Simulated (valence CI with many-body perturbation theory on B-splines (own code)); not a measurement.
The numbers below are computed, except where a source is named.
**Ladder of approximations for Cf³⁵⁺**

Method: valence CI with perturbative core correlation (CI+MBPT): three valence electrons over a frozen Dirac-Fock core [Kr] 4d10 4f14, a basis of 11 s, 11 p, 9 d, 7 f, 5 g, 2 h, 1 i functions for each j, with the one-electron correlation potential Σ1 (screened to all orders), the two-electron term Σ2, the three-electron term Σ3, Breit, model QED; selected single and double excitations, second order for the rest (own B-spline code, finite nucleus).

No measured spectrum was set against this ion. As an estimate, large intervals hold to a few tenths of a per cent, small ones and those within an open d or f shell to about a per cent. The list stops below the first excitations out of the core.

Each rung adds one term. CI alone is the Dirac-Coulomb CI over the frozen core; QED comes last and gives the full result, which names the levels. Energies are above (5s^2 5p1/2) J=1/2 on the same rung, in cm⁻¹.

Levels are named by their leading jj configuration (3d3/2^4 stands for four electrons in 3d with j = 3/2), which in mixed levels can hold well under half, so a name can repeat and another be missing. Letters in brackets count levels of one name in rising energy.

```json
{"Level": "(5s 5p1/2^2) J=1/2", "CI alone": "647061", "Σ1": "+20", "Σ2": "+1372", "Σ3": "+9", "Breit": "+6185", "QED": "-8024", "Full": "646623"}
{"Level": "(5s^2 5p3/2) J=3/2", "CI alone": "887724", "Σ1": "+6215", "Σ2": "+2414", "Σ3": "+35", "Breit": "-9473", "QED": "+300", "Full": "887215"}
{"Level": "(5s 5p1/2 5p3/2) J=3/2 [a]", "CI alone": "1452700", "Σ1": "+6126", "Σ2": "+9649", "Σ3": "+147", "Breit": "-3290", "QED": "-7692", "Full": "1457640"}
{"Level": "(5s 5p1/2 5p3/2) J=5/2", "CI alone": "1504750", "Σ1": "+6210", "Σ2": "+6145", "Σ3": "+96", "Breit": "-3545", "QED": "-7654", "Full": "1506000"}
{"Level": "(5s 5p1/2 5p3/2) J=3/2 [b]", "CI alone": "1572810", "Σ1": "+6297", "Σ2": "-358", "Σ3": "+15", "Breit": "-3552", "QED": "-7552", "Full": "1567660"}
{"Level": "(5s 5p1/2 5p3/2) J=1/2", "CI alone": "1583260", "Σ1": "+6221", "Σ2": "-4655", "Σ3": "+42", "Breit": "-3312", "QED": "-7659", "Full": "1573900"}
```

The middle columns are the shifts that each term adds.

Problem. How does the ionisation energy move along the ladder, and which term matters most?

Solution. CI alone 1301.7, + Σ1 1304.9, + Σ2 1305.3, + Σ3 1305.2, + Breit 1303.0, + QED 1302.9 eV. The largest step is Σ1, 3.2 eV. NIST lists 1300 ± 60 eV (theoretical).

The calculation behind this took 65 s of wall time on one thread of Intel Xeon 6975P-C (Granite Rapids). The host was shared, so the time is rough.
